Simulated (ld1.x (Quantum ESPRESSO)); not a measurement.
**Scattering properties, RRKJ potential for strontium**

ld1.x (Quantum ESPRESSO) 7.5 input, shortened:

```
&input
   title='Sr', zed=38., rel=2, dft='PBE', iswitch=3,
   config='[Kr] 4d0 5s0.5 5p0', rel_dist='average'
 /
 &inputp
   pseudotype=2, tm=.false., rho0=0.001, lloc=0,
   nlcc=.true., rcore=0.75
 /
3
4P  2  1   6.00   0.00  2.00  2.00  0.0
4D  3  2   0.00   0.00  3.40  3.40  0.0
4S  1  0   2.00   0.00  1.25  1.25  0.0
 &test
   configts(1)='4s2 4p6 4d0 5s0.5 5p0'
 /
```

Open shells are filled in proportion to 2j + 1 (rel_dist='average').

Occupied shells without a wave of their own: 5s. They enter only through the test configuration that unscreens the potential, and ld1.x also counts them in the model core charge.

The phase is arctan(r·u′/u) with u = r·R(r), unwrapped; energies in Ry, scanned from -6 to 5 Ry. A pole is an energy at which the radial function vanishes at the test radius. The pseudo phase is shifted by a multiple of π to meet the all-electron one at the reference energy, and phase errors are pseudo minus all-electron; the curves can meet again beyond the range given. Levels narrower than the energy grid can be missing from the lists of poles.

```tsv
channel	radius (bohr)	reference energy (Ry)	poles, all-electron	poles, pseudo	unbroken range about the reference energy with phases within 0.05 rad	phase error 1 Ry above the reference energy (rad)
s	3.69	-3.74	-3.72, 0.23, 4.75	-3.72, 0.21, 4.56	below 1.7	-0.000
p1/2	3.69	-2.46	-2.44, 0.92	-2.44, 0.84, 4.42	below -0.5	-0.001
p3/2	3.69	-2.37	-2.35, 0.98	-2.35, 1.02	below 2.5	+0.001
d3/2	3.69	-0.73	-0.48, 2.41	-5.15, -0.47, 3.37	-5.1 to 0.3	+0.042
d5/2	3.69	-0.73	-0.47, 2.43	-0.46, 3.29	below 0.3	+0.040
```

Note: ghost states, extra bound levels that the all-electron valence spectrum of the same l lacks: d5/2 at -151.8 eV, p3/2 at -151.0 eV, d3/2 at -70.2 eV. A true bound ghost makes a file unfit for plane-wave use. ld1.x takes every shell without a wave as core, so the model core holds the 5s electrons as well and exchange and correlation see them twice. This cancels in the reference configuration, but the file is broken for other ones, and its errors say nothing about a proper core correction.

Phases in the p1/2 channel:

| E (Ry) | all-electron | pseudo |
| --- | --- | --- |
| -6.00 | 1.450 | 1.450 |
| -5.48 | 1.443 | 1.443 |
| -4.96 | 1.434 | 1.434 |
| -4.44 | 1.424 | 1.424 |
| -3.92 | 1.411 | 1.411 |
| -3.40 | 1.392 | 1.392 |
| -2.88 | 1.358 | 1.358 |
| -2.36 | -1.711 | -1.711 |
| -1.84 | -1.823 | -1.823 |
| -1.32 | -1.928 | -1.929 |
| -0.80 | -2.246 | -2.255 |
| -0.28 | -3.865 | -3.909 |
| 0.24 | -4.526 | -4.541 |
| 0.76 | -4.683 | -4.696 |
| 1.28 | -4.769 | -4.787 |
| 1.80 | -4.852 | -4.893 |
| 2.32 | -4.995 | -5.175 |
| 2.84 | -5.617 | -7.109 |
| 3.36 | -7.368 | -7.666 |
| 3.88 | -7.667 | -7.786 |
| 4.40 | -7.761 | -7.852 |
| 4.92 | -7.812 | -7.914 |

The run behind this took 1.6 s of wall time on one thread (processor not recorded).
